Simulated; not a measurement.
Program: an electronic-structure code.

Input file:

```yaml
crystal:
  lattice:
    - [8.1, 0.0, 0.0]
    - [0.0, 8.1, 0.0]
    - [0.0, 0.0, 8.1]
  atoms:
    - { symbol: Al, position: [0.50063196, -0.00054654, -0.0002845] }
    - { symbol: Al, position: [0.74962914, 0.24847972, -0.00037008] }
    - { symbol: Al, position: [0.74960183, -0.0005948, 0.25061883] }
    - { symbol: Al, position: [-0.00136474, -0.00056608, -0.00033442] }
    - { symbol: Al, position: [0.2495985, 0.25155827, 0.00269135] }
    - { symbol: Al, position: [0.49757741, 0.49946122, 0.00259983] }
    - { symbol: Al, position: [0.74956848, 0.75048005, -0.00036164] }
    - { symbol: Al, position: [0.24959929, -0.00050423, 0.25054691] }
    - { symbol: Al, position: [0.49756916, 0.25158166, 0.25065652] }
    - { symbol: Al, position: [0.74956672, 0.49953754, 0.2506379] }
    - { symbol: Al, position: [0.50053225, -0.00053338, 0.50156978] }
    - { symbol: Al, position: [0.74957478, 0.24850098, 0.5016031] }
    - { symbol: Al, position: [0.74961451, -0.00055208, 0.75061698] }
    - { symbol: Al, position: [0.00163769, 0.49949307, 0.00268545] }
    - { symbol: Al, position: [0.24956531, 0.74734976, 0.00260718] }
    - { symbol: Al, position: [0.00163559, 0.25160054, 0.25065796] }
    - { symbol: Al, position: [0.49737124, 0.74730517, 0.25063019] }
    - { symbol: Al, position: [-0.00137035, -0.00048547, 0.50161494] }
    - { symbol: Al, position: [0.24961896, 0.25156716, 0.49853882] }
    - { symbol: Al, position: [0.49748719, 0.49946272, 0.49860544] }
    - { symbol: Al, position: [0.7495402, 0.75050924, 0.50155551] }
    - { symbol: Al, position: [0.24956459, -0.00057947, 0.75067664] }
    - { symbol: Al, position: [0.5005287, 0.248423, 0.75061531] }
    - { symbol: Al, position: [0.74959254, 0.49945853, 0.75056217] }
    - { symbol: Al, position: [0.00169005, 0.74739191, 0.25061051] }
    - { symbol: Al, position: [0.00163021, 0.49956757, 0.49856645] }
    - { symbol: Al, position: [0.24949701, 0.74742533, 0.49856226] }
    - { symbol: Al, position: [-0.00137357, 0.2484702, 0.75061575] }
    - { symbol: Al, position: [0.24958022, 0.49945058, 0.75056641] }
    - { symbol: Al, position: [0.50058123, 0.75043951, 0.75058467] }
    - { symbol: Al, position: [-0.00149611, 0.7504417, 0.75060217] }
basis:
  ecutwfc: 420.0
kpoints:
  mp_grid: { grid: [3, 3, 3] }
hamiltonian:
  xc: pbe
  dispersion: d3bj
  pseudopotentials: { kind: paw, paw: { folder: soft_1 } }
scf:
  occupations: { method: fermi_dirac, width: 0.05 }
  lower_state_search: "off"
  max_iter: 50
neb:
  images: 5
  f_tol: 0.05
  initial_path: idpp
  max_iterations: 8
  final_atoms:
    - { symbol: Al, position: [0.5, 0.0020346, 0.0020346] }
    - { symbol: Al, position: [0.7479654, 0.25, 0.0020346] }
    - { symbol: Al, position: [0.7479654, 0.0020346, 0.25] }
    - { symbol: Al, position: [0.0, -0.00100966, -0.00100966] }
    - { symbol: Al, position: [0.2520346, 0.25, 0.0020346] }
    - { symbol: Al, position: [0.5, 0.4979654, 0.0020346] }
    - { symbol: Al, position: [0.75100966, 0.75, -0.00100966] }
    - { symbol: Al, position: [0.2520346, 0.0020346, 0.25] }
    - { symbol: Al, position: [0.2520346, 0.4979654, 0.25] }
    - { symbol: Al, position: [0.7479654, 0.4979654, 0.25] }
    - { symbol: Al, position: [0.5, 0.0020346, 0.4979654] }
    - { symbol: Al, position: [0.7479654, 0.25, 0.4979654] }
    - { symbol: Al, position: [0.75100966, -0.00100966, 0.75] }
    - { symbol: Al, position: [0.0, 0.50100966, -0.00100966] }
    - { symbol: Al, position: [0.24899034, 0.75, -0.00100966] }
    - { symbol: Al, position: [0.0, 0.25, 0.25] }
    - { symbol: Al, position: [0.5, 0.75, 0.25] }
    - { symbol: Al, position: [0.0, -0.00100966, 0.50100966] }
    - { symbol: Al, position: [0.2520346, 0.25, 0.4979654] }
    - { symbol: Al, position: [0.5, 0.4979654, 0.4979654] }
    - { symbol: Al, position: [0.75100966, 0.75, 0.50100966] }
    - { symbol: Al, position: [0.24899034, -0.00100966, 0.75] }
    - { symbol: Al, position: [0.5, 0.25, 0.75] }
    - { symbol: Al, position: [0.75100966, 0.50100966, 0.75] }
    - { symbol: Al, position: [0.0, 0.75, 0.25] }
    - { symbol: Al, position: [0.0, 0.50100966, 0.50100966] }
    - { symbol: Al, position: [0.24899034, 0.75, 0.50100966] }
    - { symbol: Al, position: [0.0, 0.25, 0.75] }
    - { symbol: Al, position: [0.24899034, 0.50100966, 0.75] }
    - { symbol: Al, position: [0.5, 0.75, 0.75] }
    - { symbol: Al, position: [0.0, 0.75, 0.75] }
  order_check: true
  optimiser: bfgs
```

Launched with:

```bash
$ dft run input.yaml --threads 4 --pin off --max-ram 10240MiB --backend cpu --events-out ev --progress --plain --runs-dir out
```

Q: What does the program answer?

A: The program refused the input.

```
Error: YAML parse error: error: line 88 column 14: unknown variant `bfgs`, expected one of quadratic_models, fire, lbfgs
  --> <input>:88:14
   |
86 |     - { symbol: Al, position: [0.0, 0.75, 0.75] }
87 |   order_check: true
88 |   optimiser: bfgs
   |              ^ unknown variant `bfgs`, expected one of quadratic_models, fire, lbfgs
89 | checkpoint: { write: ck, compress: false, write_wavefunctions: false, write_ev…
```

Cost: the PBE-D3(BJ) path search behind this (31 atoms in its input) lasted 0.02 s of wall time on 4 threads of Arm Neoverse V1. The host was shared, so the time is rough. The program was a development build.
